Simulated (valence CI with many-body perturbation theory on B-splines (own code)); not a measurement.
## At⁷²⁺: calculated level list

Method: relativistic CI+MBPT: three valence electrons over a frozen Dirac-Fock core [Ne], radial functions for each j: 11 s, 11 p, 10 d, 8 f, 5 g, 2 h, with the one-electron correlation potential Σ1, the two-electron term Σ2, the three-electron term Σ3, Breit, model QED; selected CI, second order for the rest, scaled by the run's own slope (own B-spline code, finite nucleus).

The last digits are not significant, and no measured levels were compared; by estimate large intervals hold to a few tenths of a per cent, small ones and those within an open d or f shell to about a per cent.

Levels 136 to 156 of 156, with energies above the lowest level, (3s^2 3p1/2) J=1/2. "Leading %" is the weight of the configuration and term that name the level; weights of strongly mixed levels are sums over their largest components and can fall short. In the jj column 3d3/2^4 stands for four electrons in 3d with j = 3/2.

```
No.  Configuration  Term     J  E (Ry)  Leading %      g  Second component              Leading jj
136            3d³    ²D   5/2  259.01         50  1.198       25 % 3d³ ⁴P    3d3/2^2 3d5/2 (99 %)
137            3d³    ⁴F   7/2  266.84         71  1.125       27 % 3d³ ²G   3d3/2 3d5/2^2 (100 %)
138            3d³    ⁴F   9/2  267.23         48  1.120       40 % 3d³ ²H    3d3/2 3d5/2^2 (99 %)
139            3d³    ⁴P   3/2  267.93         40  1.089       36 % 3d³ ²D   3d3/2 3d5/2^2 (100 %)
140            3d³    ²H  11/2  267.99        100  1.073                     3d3/2 3d5/2^2 (100 %)
141            3d³    ⁴P   5/2  268.23         44  1.315       35 % 3d³ ²D    3d3/2 3d5/2^2 (99 %)
142            3d³    ²P   1/2  268.23         56  1.532       44 % 3d³ ⁴P   3d3/2 3d5/2^2 (100 %)
143            3d³    ²F   7/2  269.07         75  1.070       22 % 3d³ ²G    3d3/2 3d5/2^2 (99 %)
144            3d³    ²F   5/2  269.18         46  1.071       38 % 3d³ ²D    3d3/2 3d5/2^2 (99 %)
145            3d³    ²D   3/2  271.32         84  0.845       12 % 3d³ ²P    3d3/2 3d5/2^2 (99 %)
146            3d³    ²G   9/2  278.64         47  1.165       42 % 3d³ ⁴F         3d5/2^3 (100 %)
147            3d³    ²P   3/2  280.14         45  1.157       37 % 3d³ ²D          3d5/2^3 (99 %)
148            3d³    ²D   5/2  281.13         57  1.166       21 % 3d³ ²F          3d5/2^3 (99 %)
149          3s²4s    ²S   1/2  314.48         99  1.989                            3s^2 4s (99 %)
150          3s²4p   ²P°   1/2  321.39         99  0.659                         3s^2 4p1/2 (99 %)
151         3s3p4s   ⁴P°   1/2  327.66         84  2.346   15 % 3s3p4s ²P°      3s 3p1/2 4s (99 %)
152         3s3p4s   ⁴P°   3/2  328.87         58  1.547   41 % 3s3p4s ²P°      3s 3p1/2 4s (99 %)
153         3s3p4s   ²P°   1/2  329.96         94  0.743    5 % 3s3p4s ⁴P°      3s 3p1/2 4s (99 %)
154         3s3p4p    ⁴D   1/2  334.05         71  0.289    20 % 3s3p4p ²P  3s 3p1/2 4p1/2 (100 %)
155         3s3p4p    ⁴D   3/2  335.29         39  1.102    34 % 3s3p4p ²D   3s 3p1/2 4p1/2 (99 %)
156         3s3p4p    ⁴P   1/2  336.72         45  1.925    30 % 3s3p4p ²S   3s 3p1/2 4p1/2 (99 %)
```

Cost: the run behind this took 67 s of wall time on one thread of Arm Neoverse V1. The host was shared, so the time is rough.
